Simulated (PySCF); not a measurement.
Electrostatic solvation of a mixed set.

Level: PBE0/pcSseg-1 in PySCF, non-relativistic, each on one gas-phase PBE0-D3(BJ)/def2-SVP geometry that isn't relaxed in the solvent. The solvent is an IEF-PCM continuum (cavity from Bondi-type radii × 1.2). Specific hydrogen bonds and non-electrostatic terms are outside this model.

**Question.** Order them by E(solvent) − E(gas) in chloroform (ε = 4.711), most negative first (kJ/mol).
A. `N#Cc1ccsc1`
B. `[SiH3:1][O:2][C@@H:3]1[CH2:4][SiH2:5][CH2:6][CH2:7][O:8]1` with Si1–O2–C3–C4 -174°, O2–C3–C4–Si5 -70°, C3–C4–Si5–C6 -43°, C4–Si5–C6–C7 43°, Si5–C6–C7–O8 -55°
C. `CS(=O)(=O)C(F)(F)F`

**Answer.** C (-24.9), A (-21.1), B (-9.7).

```tsv
SMILES	charge	ΔE (kJ/mol)	polarisation term (kJ/mol)	HOMO shift (eV)	dipole gas (D)	dipole solvent (D)	atoms
CS(=O)(=O)C(F)(F)F	0	-24.9	-27.9	+0.06	3.82	4.54	11
N#Cc1ccsc1	0	-21.1	-24.2	+0.16	4.27	5.27	10
[SiH3]O[C@@H]1C[SiH2]CCO1	0	-9.7	-10.3	+0.03	0.36	0.47	20
```

The polarisation term is half the interaction of the solute with the induced surface charges.

Timing: 6 timed runs behind this (PBE0/pcSseg-1 NMR shielding; inputs of 10 to 20 atoms) needed 15 to 84 s of wall time each (median 40 s), on one thread of Arm Neoverse N1 (where recorded). Some hosts were shared, so the times are rough.
